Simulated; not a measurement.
CH₄F₂OSi₂, SMILES `O[SiH]1[SiH2]C1(F)F`, relaxed with RKS PBE0-D4/def2-TZVP from a PBE-D4/def2-SVP geometry. The force threshold is 0.005 eV/Å; the program also tests the step.

The species carries charge 0 and has multiplicity 1.

Start:

```xyz
10

O     0.652   -0.103    2.086
Si   -0.193   -0.429    0.682
Si   -0.981    1.177   -1.228
C     0.588   -0.043   -0.981
F     1.786    0.646   -0.814
F     0.764   -1.001   -1.935
H     1.467    0.419    1.957
H    -1.134   -1.546    0.962
H    -1.869   -0.097   -1.219
H    -1.079    0.977    0.489
```

By how much does the energy fall, and how many steps does the optimiser take? (Best estimate.)

The program gave: 1.46 kcal/mol, in 11 steps, 2 of them rejected.

Which bonds change most? (Estimate.)

The program gave: Si2–H10 from 1.673 to 1.627 Å; O1–Si2 from 1.670 to 1.630 Å; Si2–Si3 from 2.617 to 2.590 Å; Si3–C4 from 2.003 to 1.978 Å.

Give the relaxed structure. (Estimate.)

The calculation gave: 
```xyz
10

O     0.650   -0.094    2.043
Si   -0.201   -0.409    0.689
Si   -0.955    1.187   -1.206
C     0.577   -0.040   -0.959
F     1.790    0.603   -0.836
F     0.720   -1.002   -1.905
H     1.439    0.448    1.958
H    -1.089   -1.554    0.935
H    -1.828   -0.072   -1.232
H    -1.104    0.933    0.512
```

Wall time of a run on this molecule (10 atoms): PBE0-D4/def2-TZVP relaxation, 28 s. It ran on 4 threads of AMD EPYC 9R45. The host was shared, and the program was a development build.
